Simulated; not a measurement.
[CuMe4]- (C4H12Cu⁻). The state is a singlet with charge -1. Geometry PBE-D4/def2-SVPD; atoms count from 1.

Cartesian coordinates in Å:
```
Cu 0.0000 0.0000 0.0000
C -1.7924 0.0584 0.8813
H -2.2956 1.0459 0.8174
H -1.6624 -0.2131 1.9518
H -2.4448 -0.7126 0.4165
C 0.1630 -1.9376 0.4603
H 0.2582 -2.5129 -0.4867
H -0.6940 -2.3377 1.0416
H 1.0988 -2.0902 1.0410
C 1.7929 -0.0582 -0.8803
H 2.4611 0.6593 -0.3554
H 1.6871 0.2893 -1.9312
H 2.2662 -1.0624 -0.8761
C -0.1635 1.9374 -0.4612
H -1.0580 2.0660 -1.1092
H 0.7236 2.3542 -0.9827
H -0.3402 2.5140 0.4728
```

(1) Estimate the Mulliken populations from the PBE0/def2-TZVPD orbitals of the program.

(2) And the Mayer bond orders between heavy atoms (over 0.3)?

## Answers

(1) 
```json
{"atom": "Cu1", "charge (e)": "-0.44", "d electrons": "9.31"}
{"atom": "C2", "charge (e)": "-0.57", "d electrons": "–"}
{"atom": "H3", "charge (e)": "0.22", "d electrons": "–"}
{"atom": "H4", "charge (e)": "0.10", "d electrons": "–"}
{"atom": "H5", "charge (e)": "0.11", "d electrons": "–"}
{"atom": "C6", "charge (e)": "-0.57", "d electrons": "–"}
{"atom": "H7", "charge (e)": "0.10", "d electrons": "–"}
{"atom": "H8", "charge (e)": "0.22", "d electrons": "–"}
{"atom": "H9", "charge (e)": "0.11", "d electrons": "–"}
{"atom": "C10", "charge (e)": "-0.57", "d electrons": "–"}
{"atom": "H11", "charge (e)": "0.10", "d electrons": "–"}
{"atom": "H12", "charge (e)": "0.11", "d electrons": "–"}
{"atom": "H13", "charge (e)": "0.22", "d electrons": "–"}
{"atom": "C14", "charge (e)": "-0.57", "d electrons": "–"}
{"atom": "H15", "charge (e)": "0.10", "d electrons": "–"}
{"atom": "H16", "charge (e)": "0.22", "d electrons": "–"}
{"atom": "H17", "charge (e)": "0.11", "d electrons": "–"}
```
Mulliken values depend strongly on the basis. With diffuse functions, as here, like atoms can get unlike values, and bond orders can come out too low or too high.

(2) Cu1–C2 0.38 (2.00 Å); Cu1–C6 0.38 (2.00 Å); Cu1–C10 0.38 (2.00 Å); Cu1–C14 0.38 (2.00 Å).
